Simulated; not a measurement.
Reactions of CH$_{5}$NSSn (`C[S][Sn][NH2]`).

Computed with an electronic-structure code on PBE0-D4/def2-TZVP structures; ΔE is electronic, products minus reactants. CCSD(T)/CBS adds triple-zeta CCSD(T) − MP2 to the extrapolated MP2 energy (def2 sets, frozen cores). This one scheme is used for every species. DFT in def2-TZVPP. def2 core potentials past Kr. For Sn outer-core shells are correlated without core-valence functions, which leaves a few kJ/mol of doubt a bond. Each species was taken in one conformer, which may not be the lowest.

```csv
reaction,CCSD(T)/CBS(def2) (kJ/mol)
`C[S][Sn][NH2]` + `[SiH3]N[SiH3]` → `[NH2][Sn][N]([SiH3])[SiH3]` + CH₃SH,33
`C[S][Sn][NH2]` + CH₃OH → `C[O][Sn][S]C` + NH₃,?
`C[S][Sn][NH2]` + HCl → `C[S][Sn][Cl]` + NH₃,-101
`C[S][Sn][NH2]` + H₂O → `[NH2][Sn][OH]` + CH₃SH,34
`C[S][Sn][NH2]` → `[NH2][SnH]1[CH2][S]1`,?
`C[S][Sn][NH2]` + `CC(O)S` → `COC(C)S` + `[NH2][Sn][SH]`,7
`C[S][Sn][NH2]` + `O[SiH3]` → `[NH2][Sn][O][SiH3]` + CH₃SH,4
```

Question: Fill in the missing values. (Estimate.)

Answer: the program gave: `C[S][Sn][NH2]` + CH₃OH → `C[O][Sn][S]C` + NH₃: -19.2 kJ/mol; `C[S][Sn][NH2]` → `[NH2][SnH]1[CH2][S]1`: +173.5 kJ/mol.

Largest T1 diagnostic: 0.017, for `[NH2][Sn][OH]`.

Wall-clock times of runs on species here: PBE0-D4/def2-TZVP vibrational analysis (13 runs), 0.8 s to 2.8 min each. They ran on 2 to 4 threads of various AMD EPYC, Arm Neoverse and Intel Xeon processors (where recorded). Some shared hosts; development build.
